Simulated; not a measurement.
Neutral fluorine, configuration [He] 2s2 2p4.75 3p0.25 (fractional occupations, a model configuration). Calculated with a radial shooting solver on a logarithmic mesh with Libxc functionals: Dirac Kohn-Sham, RPBE, spin-unpolarised, spherical densities, finite nucleus; open shells fill j = l - 1/2 first; Fermi nuclear charge, rms radius 2.8976 fm.

Unscreened Slater integrals over Kohn-Sham orbitals (cm^-1). Large and small components are both included. Empty in this configuration: 3p3/2.

\begin{tabular}{lr}
integral & value \\ \hline
F0(3p1/2,3p1/2) & 18358 \\
F0(3p1/2,2p3/2) & 24916 \\
G2(3p1/2,2p3/2) & 331.69 \\
F0(3p1/2,2p1/2) & 24917 \\
G0(3p1/2,2p1/2) & 396.58 \\
F0(3p1/2,2s1/2) & 24933 \\
G1(3p1/2,2s1/2) & 350.08 \\
F0(3p1/2,3p3/2) & 18352 \\
G2(3p1/2,3p3/2) & 9216.6 \\
F0(2p3/2,2p3/2) & 191650 \\
F2(2p3/2,2p3/2) & 84657 \\
F0(2p3/2,2p1/2) & 191850 \\
G2(2p3/2,2p1/2) & 84717 \\
F0(2p3/2,2s1/2) & 195960 \\
G1(2p3/2,2s1/2) & 118210 \\
F0(2p3/2,3p3/2) & 24899 \\
F2(2p3/2,3p3/2) & 1161.3 \\
G0(2p3/2,3p3/2) & 397.47 \\
G2(2p3/2,3p3/2) & 332.52 \\
F0(2p1/2,2p1/2) & 192060 \\
F0(2p1/2,2s1/2) & 196170 \\
G1(2p1/2,2s1/2) & 118300 \\
F0(2p1/2,3p3/2) & 24900 \\
G2(2p1/2,3p3/2) & 332.31 \\
F0(2s1/2,2s1/2) & 201750 \\
F0(2s1/2,3p3/2) & 24916 \\
G1(2s1/2,3p3/2) & 352.09 \\
F0(3p3/2,3p3/2) & 18347 \\
F2(3p3/2,3p3/2) & 9215.1 \\
\end{tabular}

Time and hardware: the run behind this took 0.13 s (wall time) on one thread of Arm Neoverse N1. The host was shared with other jobs.
